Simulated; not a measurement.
Values are calculated unless marked as measured or tabulated.
Correlation energies from several functionals, in hartree. Species: Ba9+ [Kr] 4d10 5s1; Xe3+ [Kr] 4d10 5s2 5p3; In+ [Kr] 4d10 5s2; No [Rn] 5f14 7s2; Pa73+ [Ar]. Code: a radial shooting solver on a logarithmic mesh with Libxc functionals. Model: non-relativistic Kohn-Sham, r2SCAN, spin-polarised, spherical densities, point nucleus; meta-GGA in the generalised Kohn-Sham scheme. Every spin shell is full or empty, so the densities are truly spherical. Functionals are evaluated on that one density, not self-consistently.

functional     Ba9+     Xe3+      In+       No     Pa73+
PW92        -4.8925  -5.0067  -4.6157  -10.973   -2.4676
PZ          -4.8927  -5.0035  -4.6139  -10.987   -2.4782
Chachiyo    -4.8362  -4.9418  -4.5547  -10.863   -2.4563
PBE         -2.6868  -2.7878  -2.5698  -6.6177  -0.91071
PBEsol      -3.0345  -3.1533  -2.9084  -7.3637   -1.0753
P86         -3.0537  -3.1632  -2.9131  -7.4076   -1.5694
AM05        -4.5716  -4.6732  -4.2983  -10.394   -2.2601
OP (B88)    -2.4669  -2.5470  -2.3798  -5.5650  -0.97344

Timing: 5 timed runs behind this took 0.19 to 0.56 s of wall time each (median 0.31 s), on one thread (processor not recorded).
